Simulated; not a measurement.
Polarisabilities and homonuclear dispersion coefficients (atomic units). Code: a radial shooting solver on a logarithmic mesh with Libxc functionals. Model: non-relativistic Kohn-Sham, LDA (Slater exchange, Perdew-Wang correlation), spin-unpolarised, spherical densities, point nucleus. Response by self-consistent Sternheimer equations with the Hartree and adiabatic LDA kernel. For heavy and open-shell atoms this level of theory can miss by tens of per cent. "Uncoupled" leaves out the induced potential. Quadrupole and octupole values are given only where no p, d or f shell is open.

species	configuration	alpha1 (bohr^3)	alpha1, uncoupled	C6	recommended alpha1
Bh	[Rn] 5f14 6d5 7s2	100.4	213.0	1395	38 +/- 4
Ag2+	[Kr] 4d9	5.953	8.928	30.62	-
Am	[Rn] 5f7 7s2	241.4	477.7	-	131 +/- 25
Bi2+	[Hg] 6p1	19.84	37.13	148.1	-
Hf2+	[Xe] 4f14 5d2	13.28	18.86	71.82	-
Np	[Rn] 5f4 6d1 7s2	212.8	446.5	-	151 +/- 20
As	[Ar] 3d10 4s2 4p3	36.12	52.82	312.7	30 +/- 1
Zr+	[Kr] 4d2 5s1	57.57	92.08	480.4	-

Recommended values: Schwerdtfeger and Nagle, table of static dipole polarisabilities (2023 update), measured or computed.

Beside tabulated values, note that relativity, absent from the non-relativistic runs, is large for the heavy elements, and spin-unpolarised runs miss the spin-polarisation part of the exchange energy of open shells.

Timing: 8 timed runs behind this took 0.44 to 3.9 s of wall time each (median 0.82 s), on one thread (processor not recorded).
